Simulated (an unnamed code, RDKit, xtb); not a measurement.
System: CH$_{4}$NO (charge +1, singlet). SMILES: C([NH3+])=O

Atoms: N1, C2, O3, H4, H5, H6, H7. Bonds: N1-C2, N1-H4, N1-H5, N1-H7, C2-O3, C2-H6.

Optimised bond lengths (Å) and angles (degrees) at several levels: UFF with RDKit; GFN1-xTB with xtb; PBE/def2-TZVP with the unnamed code; r2SCAN/def2-TZVP with the unnamed code; B3LYP-D3(BJ)/def2-TZVP with the unnamed code; PBE0/def2-TZVP with the unnamed code; wB97X-V/def2-TZVP with the unnamed code.

```tsv
coordinate	UFF	GFN1-xTB	PBE/def2-TZVP	r2SCAN/def2-TZVP	B3LYP-D3(BJ)/def2-TZVP	PBE0/def2-TZVP	wB97X-V/def2-TZVP
N1-C2	1.432	1.540	1.599	1.585	1.579	[?]	1.558
N1-H4	1.046	1.021	1.033	1.026	1.026	[?]	1.027
N1-H5	1.045	1.019	1.034	1.026	1.027	[?]	1.027
C2-O3	1.221	1.161	1.173	1.165	1.164	[?]	1.167
C2-H6	1.086	1.096	1.105	1.097	1.095	[?]	1.098
C2-N1-H4	110.6	107.1	108.3	108.2	108.3	[?]	108.2
C2-N1-H5	108.8	109.7	111.1	111.1	111.2	[?]	111.3
H4-N1-H5	109.5	110.1	109.2	109.2	109.1	[?]	109.1
H5-N1-H7	109.6	110.2	107.9	107.9	107.9	[?]	107.9
N1-C2-O3	120.6	117.5	118.2	117.9	118.0	[?]	117.8
```

**Question.** What belongs in the gaps?

**Answer.** 
- N1-C2, PBE0/def2-TZVP: 1.553
- N1-H4, PBE0/def2-TZVP: 1.026
- N1-H5, PBE0/def2-TZVP: 1.026
- C2-O3, PBE0/def2-TZVP: 1.164
- C2-H6, PBE0/def2-TZVP: 1.097
- C2-N1-H4, PBE0/def2-TZVP: 108.3
- C2-N1-H5, PBE0/def2-TZVP: 111.3
- H4-N1-H5, PBE0/def2-TZVP: 109.1
- H5-N1-H7, PBE0/def2-TZVP: 107.7
- N1-C2-O3, PBE0/def2-TZVP: 118.1
